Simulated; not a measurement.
Reactions of C8H16, SMILES `CC1(C)CCCCC1`.

Computed with an electronic-structure code on PBE0-D4/def2-TZVP structures; ΔE is electronic, products minus reactants. CBS: MP2 limit from def2 TZ/QZ plus the TZ coupled-cluster correction, frozen cores. DFT in def2-TZVPP. B3LYP here is the variant with VWN-RPA as its local correlation; programs differ in this. Elements past krypton have def2 core potentials. For Ge, I, Sb outer-core shells are correlated without core-valence functions, which leaves a few kJ/mol of doubt a bond. Scalar relativity is left out up to krypton. Each species was taken in one conformer, which may not be the lowest.

```json
{"reaction": "`CC1(C)CCCCC1` + `[OH][GeH2][I]` → `C[O][GeH2][I]` + `CC1CCCCC1`", "CCSD(T)/CBS(def2) (kJ/mol)": "?"}
{"reaction": "`CC1(C)CCCCC1` + `CC1C=N1` → `CC1=NC1C` + `CC1CCCCC1`", "CCSD(T)/CBS(def2) (kJ/mol)": "-28"}
{"reaction": "`CC1(C)CCCCC1` + `C#[C][GeH2][F]` → `C#[C][GeH]([CH3])[F]` + `CC1CCCCC1`", "CCSD(T)/CBS(def2) (kJ/mol)": "-41"}
{"reaction": "`CC1(C)CCCCC1` + `[OH][Sb]([F])[F]` → `C[O][Sb]([F])[F]` + `CC1CCCCC1`", "CCSD(T)/CBS(def2) (kJ/mol)": "59"}
```

Problem. Fill in the missing values. (An estimate is asked.)

Solution. Computed: `CC1(C)CCCCC1` + `[OH][GeH2][I]` → `C[O][GeH2][I]` + `CC1CCCCC1`: +68.3 kJ/mol.

Largest T1 diagnostic: 0.015, for `[OH][Sb]([F])[F]`.

Wall-clock times of runs on species here (5 to 24 atoms): PBE0-D4/def2-TZVPP single point (10 runs), 1.3 to 20 s each on 2 to 5 threads, plus one NVIDIA H100 GPU for 2 of the runs; PBE0-D4/def2-TZVP vibrational analysis (7 runs), 49 s to 6.6 min each on 2 to 4 threads. They ran on various AMD EPYC and Arm Neoverse processors (where recorded). Some hosts and some GPUs were shared, and the program was a development build.
